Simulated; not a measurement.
Values are calculated unless marked as measured or tabulated.
Dispersion coefficients C6 (hartree bohr^6) between ground-configuration atoms and ions, from the Casimir-Polder integral (3/pi) of alpha_A(iw) alpha_B(iw). Level of theory: non-relativistic Kohn-Sham, LDA (Slater exchange, Perdew-Wang correlation), spin-polarised, spherical densities, point nucleus (a radial shooting solver on a logarithmic mesh with Libxc functionals). Response by self-consistent Sternheimer equations with the Hartree and adiabatic LDA kernel.

C6       Pd    Ag+   Cd2+   In3+   Sn4+   Sb5+   Te6+    I7+   Xe8+
Pd    203.4
Ag+   105.9  60.04
Cd2+  66.87  39.75  27.11
In3+  46.46  28.47  19.83  14.73
Sn4+  34.27  21.46  15.18  11.41  8.917
Sb5+  26.36  16.76  12.00  9.101  7.168  5.798
Te6+  20.90  13.45  9.715  7.426  5.886  4.786  3.969
I7+   16.96  11.02  8.021  6.169  4.915  4.015  3.342  2.824
Xe8+  14.03  9.185  6.725  5.200  4.161  3.412  2.850  2.415  2.071

Static polarisabilities (bohr^3): Pd ([Kr] 4d10) 28.39, Ag+ ([Kr] 4d10) 10.13, Cd2+ ([Kr] 4d10) 5.374, In3+ ([Kr] 4d10) 3.369, Sn4+ ([Kr] 4d10) 2.323, Sb5+ ([Kr] 4d10) 1.703, Te6+ ([Kr] 4d10) 1.303, I7+ ([Kr] 4d10) 1.029, Xe8+ ([Kr] 4d10) 0.8326. The combination rule 2 Ca Cb / ((alpha_b/alpha_a) Ca + (alpha_a/alpha_b) Cb) gives 4.782 for Sb5+-Te6+, against 4.786 from the integral.

Timing: 9 timed runs behind this took 0.86 to 3.5 s of wall time each (median 0.96 s), on one thread (processor not recorded).
